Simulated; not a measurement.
Born–Oppenheimer molecular dynamics of CO + ClH3Si (7 atoms, charge 0, multiplicity 1). It starts from a relaxed structure.

Computed with RKS BLYP-D4/6-31G* in the program.

| Quantity | Value |
| --- | --- |
| ensemble | NVT, Nosé–Hoover chain |
| time step | 0.5 fs |
| steps asked | 150 |
| set temperature | 300 K |
| thermostat | time constant 50 fs, chain length 3 |
| seed | 637795 |

Frames 5 fs apart, positions in Å, forces in eV/Å.

Velocities at 10 fs (Å/ps):

```
C 1.69 3.78 3.83
O 0.87 -1.14 -0.10
Si 0.78 -1.07 0.57
Cl -1.14 -0.63 -1.76
H 4.79 -8.13 -5.17
H -18.04 26.30 -0.48
H -2.12 6.78 7.51
```

```xyz
7
Properties=species:S:1:pos:R:3:forces:R:3 time_fs=10 energy_less_start_eV=0.098 T=152
C 0.109 -0.255 -2.270 0.26 0.13 -0.59
O 0.615 0.019 -3.272 -0.28 -0.14 0.57
Si -0.236 -0.043 1.156 -0.46 1.68 -0.19
Cl 1.258 1.263 0.478 0.32 0.04 0.02
H -0.247 0.039 2.628 -0.13 0.03 0.32
H 0.091 -1.374 0.767 0.14 -1.22 -0.45
H -1.474 0.565 0.527 0.15 -0.52 0.32
7
Properties=species:S:1:pos:R:3:forces:R:3 time_fs=15 energy_less_start_eV=0.029 T=261
C 0.120 -0.235 -2.257 0.07 0.03 -0.27
O 0.617 0.012 -3.267 -0.10 -0.04 0.24
Si -0.235 -0.040 1.158 0.04 0.18 -0.05
Cl 1.253 1.260 0.469 0.31 0.04 0.04
H -0.235 0.002 2.647 -0.02 0.01 0.05
H 0.028 -1.427 0.698 -0.01 -0.05 -0.04
H -1.474 0.543 0.598 -0.29 -0.17 0.04
7
Properties=species:S:1:pos:R:3:forces:R:3 time_fs=20 energy_less_start_eV=0.112 T=138
C 0.133 -0.214 -2.249 -0.42 -0.19 0.67
O 0.618 0.005 -3.260 0.38 0.17 -0.73
Si -0.233 -0.034 1.160 0.02 -1.47 -0.06
Cl 1.250 1.257 0.460 0.18 0.04 0.06
H -0.230 -0.032 2.676 0.11 0.01 -0.39
H -0.029 -1.518 0.613 -0.06 1.36 0.55
H -1.534 0.477 0.683 -0.22 0.08 -0.09
7
Properties=species:S:1:pos:R:3:forces:R:3 time_fs=25 energy_less_start_eV=0.089 T=181
C 0.139 -0.196 -2.231 0.12 0.03 -0.49
O 0.623 -0.001 -3.260 -0.17 -0.06 0.42
Si -0.233 -0.038 1.162 -1.15 0.99 0.07
Cl 1.249 1.254 0.452 0.05 0.04 0.06
H -0.198 -0.065 2.638 0.18 0.04 0.28
H -0.092 -1.357 0.628 0.39 -1.11 -0.41
H -1.628 0.424 0.754 0.57 0.06 0.07
7
Properties=species:S:1:pos:R:3:forces:R:3 time_fs=30 energy_less_start_eV=0.051 T=246
C 0.147 -0.176 -2.221 0.10 0.02 -0.53
O 0.626 -0.007 -3.256 -0.16 -0.05 0.44
Si -0.240 -0.037 1.164 -0.13 -0.18 0.11
Cl 1.248 1.252 0.444 -0.07 0.07 0.06
H -0.125 -0.090 2.646 0.11 0.01 0.09
H -0.077 -1.380 0.574 0.21 -0.22 -0.02
H -1.620 0.391 0.835 -0.07 0.34 -0.15
7
Properties=species:S:1:pos:R:3:forces:R:3 time_fs=35 energy_less_start_eV=0.147 T=110
C 0.155 -0.157 -2.218 -0.49 -0.15 0.67
O 0.628 -0.014 -3.248 0.41 0.13 -0.78
Si -0.249 -0.036 1.167 0.82 -1.63 -0.05
Cl 1.246 1.250 0.436 -0.15 0.08 0.07
H -0.026 -0.112 2.668 -0.12 0.01 -0.43
H -0.013 -1.473 0.508 -0.26 1.33 0.69
H -1.618 0.430 0.886 -0.21 0.24 -0.17
7
Properties=species:S:1:pos:R:3:forces:R:3 time_fs=40 energy_less_start_eV=0.107 T=185
C 0.156 -0.139 -2.206 -0.04 -0.06 -0.32
O 0.635 -0.020 -3.247 -0.04 0.01 0.22
Si -0.252 -0.047 1.171 -0.10 1.27 0.19
Cl 1.244 1.249 0.428 -0.14 0.09 0.06
H 0.050 -0.133 2.616 -0.19 0.00 0.29
H 0.002 -1.321 0.572 -0.05 -1.06 -0.50
H -1.645 0.519 0.902 0.56 -0.26 0.06
7
Properties=species:S:1:pos:R:3:forces:R:3 time_fs=45 energy_less_start_eV=0.087 T=225
C 0.156 -0.122 -2.199 0.14 -0.03 -0.76
O 0.642 -0.025 -3.244 -0.23 -0.02 0.65
Si -0.255 -0.050 1.175 0.96 0.41 0.00
Cl 1.240 1.248 0.421 -0.11 0.05 0.09
H 0.082 -0.156 2.614 -0.23 -0.01 0.26
H -0.003 -1.354 0.549 -0.25 -0.35 -0.18
H -1.574 0.564 0.926 -0.27 -0.05 -0.06
7
Properties=species:S:1:pos:R:3:forces:R:3 time_fs=50 energy_less_start_eV=0.176 T=104
C 0.157 -0.105 -2.204 -0.52 -0.14 0.60
O 0.647 -0.031 -3.233 0.42 0.09 -0.74
Si -0.251 -0.049 1.181 1.14 -1.33 -0.27
Cl 1.236 1.248 0.414 -0.08 -0.05 0.17
H 0.059 -0.181 2.662 -0.24 0.02 -0.40
H -0.060 -1.482 0.480 -0.36 1.41 0.72
H -1.550 0.595 0.939 -0.37 -0.01 -0.08
7
Properties=species:S:1:pos:R:3:forces:R:3 time_fs=55 energy_less_start_eV=0.088 T=262
C 0.149 -0.090 -2.201 -0.18 -0.12 -0.10
O 0.658 -0.036 -3.230 0.09 0.05 -0.04
Si -0.238 -0.056 1.184 -0.71 1.36 0.08
Cl 1.231 1.247 0.407 0.02 -0.13 0.23
H -0.016 -0.203 2.643 0.09 0.02 0.16
H -0.196 -1.345 0.544 0.13 -0.84 -0.45
H -1.593 0.616 0.939 0.57 -0.34 0.11
7
Properties=species:S:1:pos:R:3:forces:R:3 time_fs=60 energy_less_start_eV=0.113 T=243
C 0.137 -0.076 -2.200 0.26 -0.09 -0.95
O 0.670 -0.041 -3.228 -0.35 0.02 0.80
Si -0.228 -0.055 1.189 -0.44 0.43 -0.02
Cl 1.225 1.245 0.402 0.11 -0.17 0.25
H -0.076 -0.222 2.651 0.31 0.01 0.21
H -0.318 -1.357 0.528 0.38 -0.47 -0.24
H -1.540 0.578 0.957 -0.26 0.27 -0.05
7
Properties=species:S:1:pos:R:3:forces:R:3 time_fs=65 energy_less_start_eV=0.237 T=70
C 0.128 -0.063 -2.214 -0.48 -0.11 0.44
O 0.679 -0.045 -3.216 0.39 0.05 -0.59
Si -0.222 -0.049 1.193 -0.57 -1.58 -0.33
Cl 1.220 1.242 0.398 0.20 -0.12 0.24
H -0.071 -0.239 2.693 0.26 0.07 -0.46
H -0.355 -1.480 0.454 0.51 1.42 0.77
H -1.528 0.589 0.967 -0.30 0.27 -0.05
```

Of the whole run (75 fs, mean temperature of the second half 190 K): The conserved energy stayed within 0.25 meV per atom of its start (net change 0.023 meV per atom), so the integration is sound. The mean temperature of the second half is 37 % below the set value. A run of 0.075 ps of so small a system gives no equilibrium averages.

Run time: 3.2 min on 1 thread of Arm Neoverse V1, with other jobs on the host, peak memory 0.095 GiB.
